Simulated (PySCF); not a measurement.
C5H6O2, SMILES O1C=C[C@@H]1C(C)=O. Atoms are numbered in the order given.

```xyz
13

C     -1.4683    -1.1581     0.3049
C     -0.9405     0.2230     0.5582
O     -1.3897     0.9781     1.3846
C      0.2592     0.6699    -0.2602
C      1.5984     0.2341     0.2897
C      1.7146    -0.4861    -0.8364
O      0.5223    -0.1522    -1.4277
H     -0.6502    -1.8935     0.3365
H     -2.2322    -1.4001     1.0537
H     -1.8984    -1.2096    -0.7071
H      0.1549     1.7296    -0.5397
H      2.1675     0.4322     1.1924
H      2.4176    -1.1626    -1.3275
```
Charge 0, spin multiplicity 1.

The structure is a stationary point at PBE0-D3(BJ)/def2-SVP. The structure was generated by enumeration; whether it is a known compound was not checked. One conformer was computed; it need not be the lowest.

These are SMD-B3LYP/6-31G* (PySCF) values and carry that method's errors.

Solvation free energies are E(SMD) − E(gas) at the gas-phase geometry, for 1 M in both phases. In vacuum the dipole moment is 2.37 D.

Computed solvation free energies in water, acetonitrile, cyclohexanone:
```csv
solvent,ΔG(solv) (kcal/mol),its non-electrostatic (CDS) part,dipole (D)
water,-4.5,4.3,3.20
acetonitrile,-6.5,-1.1,2.89
cyclohexanone,-6.6,-1.9,2.84
```
